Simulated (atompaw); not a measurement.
**PBE PAW (atompaw) dataset for Ag, scalar-relativistic all-electron reference.**

The input file (atompaw 4.2.0.5):

```
Ag 47
GGA-PBE scalarrelativistic loggrid 1500 logderivrange -4 5 226
5 5 4 0 0 0
5 0 0
5 1 0
4 2 9.5
0 0 0
c
c
c
c
v
c
c
c
v
c
v
2
2.50 1.80 1.80 1.65
y
-0.25
n
y
4.05
n
y
-0.85
n
bloechl besselshape
3 1 troulliermartins
PWSCFOUT
UPFDX 0.0125d0 UPFXMIN -7.d0 UPFZMESH 47.d0
END
```

Command:

```bash
atompaw < Ag.input > Ag.log
```

Output (summary file):

```
[... start of the log left out ...]
   Valence                  :     -353.84386159242479

 PAW parameters:
       lmax =            2
         rc =    2.5042413000790416
        irc =         1100
   rc_shape =    1.8019691426839481
    rc_vloc =    1.8019691426839481
    rc_core =    1.6524706749619704
   Vloc: Norm-conserving Troullier-Martins with l= 3;e=   1.0000E+00
   Projector type: Bloechl + Gram-Schmidt ortho.
   Bessel compensation charge shape zeroed at   1.8020E+00

 Number of basis functions     6
 No.   n  nodes  l      Energy         Cp coeff         Occ
  1    5    4    0   -0.1167206E+01 -0.2221058E+02  0.0000000E+00
  2  999    5    0   -0.2500000E+00 -0.1034881E+02  0.0000000E+00
  3    5    3    1   -0.7447010E+00 -0.1667307E+02  0.0000000E+00
  4  999    4    1    0.4050000E+01 -0.2312745E+02  0.0000000E+00
  5    4    1    2   -0.1620003E+01 -0.3052929E+01  0.9500000E+01
  6  999    2    2   -0.8500000E+00 -0.3427864E+01  0.0000000E+00

 Eigenvalues of overlap operator (in the basis of projectors):
    1       -3.36714102E-04
    2        4.07144624E-02
    3        1.06092182E-01
    4        3.45236366E-01
    5        8.43486388E-01
    6        1.48319634E+00

The overlap operator has at least one negative eigenvalue!
It might be not positive definite...
Program is stopping.
This probably means that your projectors are too similar
or that your PAW basis is incomplete.
Advice: try to change your input parameters (f.i. : reference energies).
```

The run stopped because the overlap operator built from these waves and projectors is not positive definite.

The run took about 1.2 s on one core of a shared server CPU.
